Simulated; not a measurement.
Consider the cleavage of the Sb–Si bond: `C[SiH](O)[SbH2]` + `C=C=N` → `C=C=[N][SbH2]` + `C[SiH2]O`.

Computed with an electronic-structure code on PBE0-D4/def2-TZVP structures; ΔE is electronic, products minus reactants. CBS: MP2 limit from def2 TZ/QZ plus the TZ coupled-cluster correction, frozen cores. This one scheme is used for every species. Functionals use def2-TZVPP. Elements past krypton have def2 core potentials. For Sb outer-core shells are correlated without core-valence functions, which leaves a few kJ/mol of doubt a bond. Each species was taken in one conformer, which may not be the lowest.

```json
{"species": "`C[SiH](O)[SbH2]`", "ωB97X-V energy (Eh)": "-647.29909"}
{"species": "`C=C=N`", "ωB97X-V energy (Eh)": "-132.72095"}
{"species": "`C=C=[N][SbH2]`", "ωB97X-V energy (Eh)": "-373.54980"}
{"species": "`C[SiH2]O`", "ωB97X-V energy (Eh)": "-406.46106"}
```

Q: Work out ΔE.

A: ΔE = (-373.54980) + (-406.46106) − (-647.29909) − (-132.72095) = 0.00918 Eh = +24.1 kJ/mol. CCSD(T)/CBS gives +26.3 kJ/mol.

Largest T1 diagnostic among the species: 0.015.

The D4 term adds +3.8 kJ/mol with B3LYP and +2.3 kJ/mol with PBE0; it sums over pairs of atoms, weighted by their polarisabilities, and B3LYP, whose exchange is more repulsive, gets the larger term. In def2-TZVPP, CCSD(T) changes the Hartree–Fock value by +12.0 kJ/mol (the triples alone add −0.2 kJ/mol) and MP2 changes it by +8.5 kJ/mol.

B3LYP here is the variant with VWN-RPA as its local correlation; programs differ in this.

Wall-clock times of runs on species here (6 to 11 atoms): PBE0-D4/def2-TZVPP single point (4 runs), 0.6 to 3.5 s each; wB97X-V/def2-TZVPP single point (4 runs), 1.6 to 9.5 s each; CCSD(T)/def2-TZVPP single point (4 runs), 4.2 s to 4.1 min each; PBE0-D4/def2-TZVP vibrational analysis (3 runs), 15 s to 2.1 min each. They ran on 2 to 4 threads of various Arm Neoverse and Intel Xeon processors (where recorded). Some hosts were shared with other jobs. The program was a development build.
